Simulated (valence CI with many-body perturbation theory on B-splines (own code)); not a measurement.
# Forbidden lines of Rn LIV

Calculated by valence CI with perturbative core correlation (CI+MBPT): five valence electrons over a frozen Dirac-Fock core [Ar] 3d10, a basis of 9 s, 9 p, 8 d, 6 f, 3 g, 1 h functions for each j, with the one-electron correlation potential Σ1, the two-electron term Σ2, the three-electron term Σ3, Breit, model QED; selected CI, second order for the rest (own B-spline code, finite nucleus).

No measured spectrum was set against this ion. As an estimate, large intervals hold to a few tenths of a per cent, small ones and those within an open d or f shell to about a per cent. Among the levels kept, up to 350 cm⁻¹ of a level comes from second order outside the variational space, and about a tenth of that is noise between levels of different J, which matters for small intervals.

Lines 1 to 13 of 13 in falling wavelength, among levels below 46.720 Ry, chosen from the decays that carry over 1 % of a level's rate. Wavelengths and rates use the calculated energies. Electric multipoles are in the length gauge, E1 and E2 with the static RPA response of the core. S is in atomic units (e²a₀⁴ for E2 and M2, e²a₀⁶ for E3), for M1 in squared Bohr magnetons. Weak lines are less certain than strong ones. Lines between different terms over intervals too small for the method are left out, as are lines whose strength nearly cancels.

Levels are named by their leading jj configuration (3d3/2^4 stands for four electrons in 3d with j = 3/2), which in mixed levels can hold well under half, so a name can repeat and another be missing. Letters in brackets count levels of one name in rising energy.

```
λ vac (Å)                               Upper                           Lower  Type   A (s⁻¹)  S (a.u.)
    273.6      (4s^2 4p1/2 4p3/2 4d5/2) J=9/2  (4s^2 4p1/2 4p3/2 4d3/2) J=7/2    M1  5.47e+05  4.16e+00
    63.09  (4s^2 4p1/2 4p3/2 4d5/2) J=7/2 [a]      (4s^2 4p1/2^2 4d5/2) J=5/2    M1  4.76e+07  3.54e+00
    60.73      (4s^2 4p1/2 4p3/2 4d5/2) J=9/2      (4s^2 4p1/2^2 4d5/2) J=5/2    E2  2.71e+06  2.00e-02
    60.04          (4s^2 4p1/2 4p3/2^2) J=3/2      (4s^2 4p1/2^2 4p3/2) J=3/2    M1  8.33e+07  2.67e+00
    60.04          (4s^2 4p1/2 4p3/2^2) J=3/2      (4s^2 4p1/2^2 4p3/2) J=3/2    E2  1.58e+06  4.40e-03
    59.69                (4s^2 4p3/2^3) J=3/2      (4s^2 4p1/2 4p3/2^2) J=1/2    M1  2.09e+07  6.58e-01
    58.16          (4s^2 4p1/2 4p3/2^2) J=5/2      (4s^2 4p1/2^2 4p3/2) J=3/2    M1  1.43e+07  6.24e-01
    58.16          (4s^2 4p1/2 4p3/2^2) J=5/2      (4s^2 4p1/2^2 4p3/2) J=3/2    E2  6.05e+06  2.16e-02
    57.32                (4s^2 4p3/2^3) J=3/2      (4s^2 4p1/2 4p3/2^2) J=5/2    M1  2.32e+07  6.49e-01
    57.32                (4s^2 4p3/2^3) J=3/2      (4s^2 4p1/2 4p3/2^2) J=5/2    E2  1.03e+07  2.27e-02
    55.91          (4s^2 4p1/2 4p3/2^2) J=1/2      (4s^2 4p1/2^2 4p3/2) J=3/2    M1  4.77e+07  6.18e-01
    55.91          (4s^2 4p1/2 4p3/2^2) J=1/2      (4s^2 4p1/2^2 4p3/2) J=3/2    E2  5.17e+06  5.04e-03
    55.60                (4s^2 4p3/2^3) J=3/2      (4s^2 4p1/2 4p3/2^2) J=3/2    M1  9.55e+07  2.44e+00
```

The calculation behind this took 3.8 min of wall time on one thread of Arm Neoverse V1. The host was shared, so the time is rough.
